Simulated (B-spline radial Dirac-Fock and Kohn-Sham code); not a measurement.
## Radiative decay of the 3d3/2 hole in Cf

System: neutral californium, [Rn] 5f10 7s2.

Calculated with a radial finite-basis atomic code, using independent-particle radiative and Coulomb Auger rates from relativistic LDA hole-state orbitals, with Dirac-Fock energies.

| line | multipole | energy (eV) | rate (s⁻¹) | share (%) |
| --- | --- | --- | --- | --- |
| Mζ2 | E1 | 2856.1 | 1.65e+13 | 3.90 |
| M4-N3 | E1 | 3189.2 | 1.32e+12 | 0.312 |
| Mβ | E1 | 3947.9 | 3.72e+14 | 87.9 |
| M4-O2 | E1 | 4143.6 | 4.02e+12 | 0.948 |
| M4-O3 | E1 | 4226.7 | 3.23e+11 | 0.0763 |
| M4-P2 | E1 | 4451.6 | 6.73e+11 | 0.159 |
| M4-O6 | E1 | 4482.6 | 2.81e+13 | 6.64 |

The listed lines hold 100.0 % of the radiative rate. The radiative width is 0.279 eV in the length form and 0.281 eV in the velocity form; the two differ because the transition energies are not eigenvalue differences of the potential that gave the orbitals.
